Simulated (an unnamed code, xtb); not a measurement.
# Ligand exchange: NaI + H2S → NaSH + HI

Species: NaI (Sodium Iodide), singlet; H2S `S`, singlet; NaSH `[Na][SH]`, singlet; HI (hydrogen iodide), singlet. The partners trade I for SH: Na–I and H–SH bonds give way to Na–SH and H–I.

Shapes, held fixed at every level: PBE0-D4/def2-TZVP. Programs: unnamed code, xtb 6.7.1. The zero-point and thermal change to 298 K, harmonic and unscaled (PBE0-D4/def2-TZVP), is -6.5 kJ/mol.

Task: Estimate ΔH(298 K) of this reaction.

Result: The highest level, CCSD(T)/def2-TZVPP, gives ΔH(298 K) = +102.7 kJ/mol; the levels span +85.5 to +132.0. The column of differences is taken from that level and isn't an error. No measured value is set beside it here. For atoms past krypton def2 sets carry core potentials with scalar relativity. Correlated rows may include outer-core shells of I, Na, which these sets cover unevenly. Core time is wall time times threads, on shared x86 and Arm servers, and rough.

```csv
level,kind,ΔH(298 K) (kJ/mol),less CCSD(T)/def2-TZVPP,core time (sum over the molecules)
GFN2-xTB,semi-empirical,+85.5,-17.2,–
HF/def2-SVP,Hartree–Fock,+132.0,+29.3,–
r2SCAN-D4/def2-TZVPP,meta-GGA,+105.8,+3.1,7.6 s
BHLYP-D4/def2-TZVPP,global hybrid,+113.0,+10.3,2.6 min
r2SCAN0-D4/def2-TZVPP,global hybrid,+111.7,+9.0,7.4 s
wB97X-V/def2-TZVPP,range-separated hybrid,+108.2,+5.5,11 s
B2PLYP/def2-TZVPP,double hybrid,+104.9,+2.2,28 s
CCSD/def2-TZVPP,coupled cluster or CI,+105.7,+3.0,–
CCSD(T)/def2-TZVPP,coupled cluster or CI,+102.7,0.0,9.7 s
```

Time and hardware: 1 to 2 threads of various AMD EPYC and Intel Xeon processors (where recorded). For example: PBE0-D4/def2-TZVP vibrational analysis in the unnamed code (4 runs, 2 to 3 atoms), 2.9 to 8.5 s each on 2 threads. The times give a sense of scale, and aren't a controlled comparison. Some hosts were shared, and the unnamed code was a development build.
